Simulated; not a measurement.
Species: Be+. Configuration: [He] 2s1.

All-electron calculation, scalar-relativistic Kohn-Sham, r2SCAN, spin-polarised, spherical densities, finite nucleus; open shells are filled with parallel spins first; meta-GGA in the generalised Kohn-Sham scheme; Fermi nuclear charge, rms radius 2.519 fm. Program: a radial shooting solver on a logarithmic mesh with Libxc functionals.

Energy parts (hartree):
total: -14.32894
kinetic: 14.28973
electron-nucleus: -31.90384
Hartree: 5.83825
exchange-correlation: -2.55308

Orbitals (lengths in bohr, moments of r in powers of bohr; r(90%) holds 90 % of the orbital's charge):
orbital  occ.  eigenvalue (hartree)   <r^2>  r(90%)
1s up       1              -4.41332  0.2367   0.750
1s down     1              -4.39861  0.2378   0.753
2s up       1              -0.53730   5.976    3.48

The highest occupied level is 2s up at -14.621 eV. Spin moment in Bohr magnetons: 1.

Timing: the run behind this took 0.15 s of wall time on one thread (processor not recorded).
